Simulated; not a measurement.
Born–Oppenheimer molecular dynamics of GeH4Se (6 atoms, charge 0, multiplicity 1). It starts at the highest image of a converged band, a first-order saddle point between two minima.

The calculation used RKS PBE-D4/def2-SVP.

```yaml
ensemble: NVE (velocity Verlet)
time_step: 0.5 fs
steps_asked: 200
starting_velocities_drawn_for: 100 K
seed: 8876
```

Frames 2.5 fs apart, positions in Å.

Velocities at 40.0 fs (Å/ps):

```
Ge 0.91 0.57 0.12
H -5.09 1.46 1.46
Se -0.68 -0.41 -0.21
H 9.24 0.46 0.28
H -12.89 -6.84 5.59
H -3.23 -3.87 0.88
```

```xyz
6
Properties=species:S:1:pos:R:3 time_fs=40.0 energy_less_start_eV=0.024 T=53
Ge 1.140 0.329 0.052
H -0.201 -0.112 -1.263
Se -1.360 -0.826 -0.429
H 0.627 0.984 1.432
H 1.429 -1.088 0.654
H -1.952 0.522 -0.196
6
Properties=species:S:1:pos:R:3 time_fs=42.5 energy_less_start_eV=0.022 T=58
Ge 1.142 0.331 0.052
H -0.215 -0.107 -1.258
Se -1.362 -0.827 -0.429
H 0.650 0.984 1.428
H 1.404 -1.113 0.671
H -1.962 0.510 -0.197
6
Properties=species:S:1:pos:R:3 time_fs=45.0 energy_less_start_eV=0.028 T=46
Ge 1.145 0.332 0.052
H -0.233 -0.100 -1.253
Se -1.364 -0.828 -0.430
H 0.669 0.984 1.419
H 1.392 -1.137 0.686
H -1.979 0.497 -0.202
6
Properties=species:S:1:pos:R:3 time_fs=47.5 energy_less_start_eV=0.030 T=43
Ge 1.147 0.333 0.053
H -0.251 -0.090 -1.252
Se -1.366 -0.829 -0.430
H 0.681 0.989 1.415
H 1.389 -1.146 0.693
H -2.006 0.490 -0.211
6
Properties=species:S:1:pos:R:3 time_fs=50.0 energy_less_start_eV=0.018 T=65
Ge 1.150 0.334 0.054
H -0.266 -0.078 -1.255
Se -1.368 -0.830 -0.431
H 0.684 1.000 1.420
H 1.395 -1.132 0.688
H -2.039 0.484 -0.224
6
Properties=species:S:1:pos:R:3 time_fs=52.5 energy_less_start_eV=0.010 T=81
Ge 1.153 0.334 0.054
H -0.279 -0.065 -1.263
Se -1.370 -0.831 -0.431
H 0.680 1.013 1.430
H 1.409 -1.105 0.676
H -2.075 0.473 -0.240
6
Properties=species:S:1:pos:R:3 time_fs=55.0 energy_less_start_eV=0.011 T=78
Ge 1.156 0.334 0.055
H -0.290 -0.053 -1.272
Se -1.373 -0.832 -0.431
H 0.673 1.022 1.435
H 1.433 -1.082 0.666
H -2.109 0.452 -0.260
6
Properties=species:S:1:pos:R:3 time_fs=57.5 energy_less_start_eV=0.008 T=85
Ge 1.159 0.335 0.056
H -0.301 -0.045 -1.279
Se -1.375 -0.832 -0.431
H 0.667 1.024 1.430
H 1.468 -1.080 0.664
H -2.142 0.428 -0.282
6
Properties=species:S:1:pos:R:3 time_fs=60.0 energy_less_start_eV=0.002 T=95
Ge 1.162 0.336 0.057
H -0.312 -0.042 -1.280
Se -1.378 -0.833 -0.432
H 0.661 1.018 1.416
H 1.510 -1.095 0.670
H -2.174 0.408 -0.303
6
Properties=species:S:1:pos:R:3 time_fs=62.5 energy_less_start_eV=0.010 T=81
Ge 1.165 0.338 0.057
H -0.324 -0.045 -1.278
Se -1.380 -0.834 -0.432
H 0.655 1.006 1.402
H 1.552 -1.111 0.679
H -2.207 0.396 -0.324
6
Properties=species:S:1:pos:R:3 time_fs=65.0 energy_less_start_eV=0.019 T=63
Ge 1.168 0.339 0.058
H -0.334 -0.052 -1.274
Se -1.383 -0.834 -0.432
H 0.645 0.994 1.399
H 1.587 -1.112 0.683
H -2.236 0.387 -0.343
6
Properties=species:S:1:pos:R:3 time_fs=67.5 energy_less_start_eV=0.018 T=65
Ge 1.171 0.340 0.059
H -0.342 -0.061 -1.274
Se -1.386 -0.835 -0.433
H 0.631 0.981 1.410
H 1.613 -1.091 0.681
H -2.254 0.377 -0.360
```

Of the whole run (100 fs, mean temperature of the second half 91 K): The conserved energy stayed within 0.019 meV per atom of its start (net change 0.019 meV per atom), so the integration is sound. A run of 0.1 ps of so small a system gives no equilibrium averages. The orbitals stay closed-shell, which can raise the energy where a bond breaks towards radicals; this wasn't checked here.

Run time: 2.2 min on 2 threads of Intel(R) Xeon(R) Platinum 8488C (Sapphire Rapids), with other jobs on the host, peak memory 0.14 GiB.
